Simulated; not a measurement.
Mulliken charges of CH2BCl2F, SMILES `FB(Cl)CCl` from PBE/def2-TZVPP (PBE0-D4/def2-TZVP geometry).

```
atom   x (Å)   y (Å)   z (Å)  charge (e)
  F1   1.449  -0.768   1.019      -0.167
  B2   0.355  -0.747   0.290       0.270
 Cl3  -0.249  -2.264  -0.333      -0.119
  C4  -0.357   0.616  -0.021      -0.141
 Cl5   0.485   1.204  -1.493      -0.120
  H6  -0.210   1.364   0.757       0.140
  H7  -1.413   0.527  -0.263       0.138
```

**Question.** By hand: the dipole of these point charges (1 e Å = 4.8032 D).

**Answer.** Σ q r = (-0.349, 0.228, 0.200) e Å, of length 0.462 e Å = 2.22 D.

**Question.** How does the dipole of the full density compare? (An estimate is asked.)

**Answer.** The program gave: (-0.270, 0.116, 0.190) e Å, 1.68 D; the point charges give 1.32 times that, at 11° from its direction.

Point charges leave out the atoms' own dipoles, such as those of lone pairs, and Mulliken's split depends on the basis, so the two needn't agree.

Wall-clock times of runs on this molecule (7 atoms): PBE0-D4/def2-TZVPP single point, 8.1 s; PBE0-D4/def2-TZVP relaxation, 40 s; PBE0-D4/def2-TZVP vibrational analysis, 2.5 min. They ran on 2 threads of Arm Neoverse V1. The hosts were shared, so the times are rough. The program was a development build.
